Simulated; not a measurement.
Values are calculated unless marked as measured or tabulated.
All-electron atom: Lr91+ in [Ne] 3s2. Level of theory: scalar-relativistic Kohn-Sham, exchange-only LDA, spin-polarised, spherical densities, point nucleus (a radial shooting solver on a logarithmic mesh with Libxc functionals).

Unscreened Slater integrals over Kohn-Sham orbitals (eV). They are taken over the spin-up orbitals.

integral,value
"F0(3s,3s)",210.71
"F0(3s,2p)",273.64
"G1(3s,2p)",30.281
"F0(3s,2s)",272.49
"G0(3s,2s)",24.763
"F0(3s,1s)",326.66
"G0(3s,1s)",19.829
"F0(2p,2p)",543.75
"F2(2p,2p)",254.26
"F0(2p,2s)",528.78
"G1(2p,2s)",311.90
"F0(2p,1s)",749.35
"G1(2p,1s)",136.30
"F0(2s,2s)",522.81
"F0(2s,1s)",756.31
"G0(2s,1s)",86.156
"F0(1s,1s)",2323.8

Timing: the run behind this took 0.11 s on one thread (processor not recorded).
